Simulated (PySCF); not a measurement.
B(H)2(OH)(NH3) (BH₆NO), SMILES BO.N (of its parts, which are bonded in the computed structure), neutral, multiplicity 1. Atoms are numbered in the order given.

```xyz
9

B     -0.4924    -0.1952     0.4393
H     -0.2598    -1.0515     1.2741
H     -1.6564    -0.1646     0.0745
O      0.1172     1.0720     0.7234
H     -0.4593     1.7980     0.4912
N      0.3337    -0.7829    -0.9000
H      0.1862    -0.1926    -1.7126
H      0.0520    -1.7315    -1.1255
H      1.3262    -0.7775    -0.6851
```

Geometry: PBE0-D3(BJ)/def2-TZVP.

Level of theory: B3LYP/pcSseg-1 run with PySCF.

GIAO shieldings, no solvent; atoms alike by connectivity are averaged. δ = σ(ref) − σ: ¹¹B against BF3 (σ = 86.3 ppm); ¹H against TMS (σ = 31.68 ppm); ¹⁷O against H2O (σ = 333.8 ppm); ¹⁵N against NH3 (σ = 265.5 ppm), references at their B3LYP-D3(BJ)/def2-TZVP geometries, non-relativistic.

Task: Estimate the chemical shifts. (The exact figures need the calculation; the answer reports its results.)

Result: 
| nucleus | atoms | count | δ (ppm) |
|---|---|---|---|
| ¹¹B | B1 | 1 | -16.4 |
| ¹H | H2, H3 | 2 | 3.33 |
| ¹H | H7, H8, H9 | 3 | 2.33 |
| ¹H | H5 | 1 | 0.90 |
| ¹⁷O | O4 | 1 | 41.0 |
| ¹⁵N | N6 | 1 | 63.2 |
